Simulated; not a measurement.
Reaction (cleavage of the Ga–Al bond): `CO[CH2][AlH][GaH2]` + `O[SiH](S)Cl` → `S[SiH](Cl)[O][GaH2]` + `CO[CH2][AlH2]`

Isolated molecules relaxed with PBE0-D4/def2-TZVP; ΔE leaves out vibrations. CCSD(T)/CBS adds triple-zeta CCSD(T) − MP2 to the extrapolated MP2 energy (def2 sets, frozen cores). Functionals use def2-TZVPP. For Ga outer-core shells are correlated without core-valence functions, which leaves a few kJ/mol of doubt a bond. Scalar relativity is left out up to krypton. One conformer a species, not always the lowest. Close contacts that the SMILES don't draw, and that count in the energies: Ga···O 2.22 Å in `CO[CH2][AlH][GaH2]`.

`CO[CH2][AlH][GaH2]`:

```xyz
13

C    -1.070    0.943   -1.027
O    -0.119    0.412   -0.128
C    -0.665   -0.257    1.036
Al    1.007   -1.203    1.629
Ga    1.908   -0.391   -0.540
H    -1.704    1.674   -0.516
H    -1.697    0.146   -1.441
H    -0.525    1.434   -1.834
H    -1.134    0.490    1.687
H    -1.458   -0.947    0.711
H     1.077   -2.004    3.005
H     2.746    0.934   -0.726
H     1.636   -1.233   -1.855
```

`O[SiH](S)Cl`:

```xyz
7

O     1.672   -0.207    0.048
Si    0.110    0.060    0.417
S    -1.097   -1.168   -0.832
Cl   -0.440    2.018    0.133
H     1.941   -0.117   -0.869
H    -0.020   -0.228    1.854
H    -2.165   -0.358   -0.750
```

`S[SiH](Cl)[O][GaH2]`:

Cartesian coordinates in Å:
```
S 2.255 -0.485 0.445
Si 0.430 0.467 1.000
Cl -0.364 -0.787 2.423
O -0.575 0.655 -0.242
Ga -1.455 -0.462 -1.351
H 2.598 0.511 -0.391
H 0.669 1.781 1.627
H -1.428 -1.973 -0.982
H -2.131 0.294 -2.529
```

`CO[CH2][AlH2]`:

```xyz
11

C     0.855   -1.635    0.359
O    -0.231   -0.823    0.008
C     0.099    0.549   -0.020
Al   -1.459    1.649   -0.517
H     1.234   -1.386    1.360
H     0.513   -2.671    0.355
H     1.683   -1.528   -0.357
H     0.491    0.877    0.961
H     0.931    0.738   -0.725
H    -2.874    1.008   -0.829
H    -1.242    3.223   -0.594
```

| level | ΔE (kcal/mol) |
| --- | --- |
| r2SCAN-D4 | -9.9 |
| PBE-QIDH | -10.5 |

Task: What does CCSD(T)/CBS give? (Best estimate.)

Result: Computed: -10.9 kcal/mol. The listed levels differ from it by 1.0, 0.4 kcal/mol.

Largest T1 diagnostic among the species: 0.013.

At CCSD(T), def2-SVP lies −1.6 kcal/mol from the extrapolated value and def2-TZVPP −0.2 kcal/mol. From BLYP to BHLYP (50 % exact exchange), in def2-TZVPP and without D4, ΔE moves by −1.1 kcal/mol. In def2-TZVPP, CCSD(T) changes the Hartree–Fock value by +7.6 kcal/mol (the triples alone add +0.9 kcal/mol) and MP2 changes it by +6.0 kcal/mol.

CCSD(T)/CBS has its own doubt, a few kJ/mol and more with outer-core shells, so smaller differences from it don't rank the levels.

Wall times of runs on species here (7 to 13 atoms): CCSD(T)/def2-SVP single point (4 runs), 2.3 to 7.5 s each on 2 to 4 threads, plus one NVIDIA H100 GPU for one of the runs; r2SCAN-D4/def2-TZVPP single point (4 runs), 4 to 7.5 s each on 2 to 4 threads, plus one NVIDIA H100 GPU for one of the runs; PBE0-D4/def2-TZVP relaxation (4 runs), 31 s to 3 min each on 2 to 4 threads, plus one NVIDIA H100 GPU for one of the runs; CCSD(T)/def2-TZVPP single point (4 runs), 7.5 s to 7.8 min each on 2 to 4 threads, plus one NVIDIA H100 GPU for one of the runs. They ran on various AMD EPYC and Arm Neoverse processors. The hosts and some GPUs were shared, and the program was a development build.
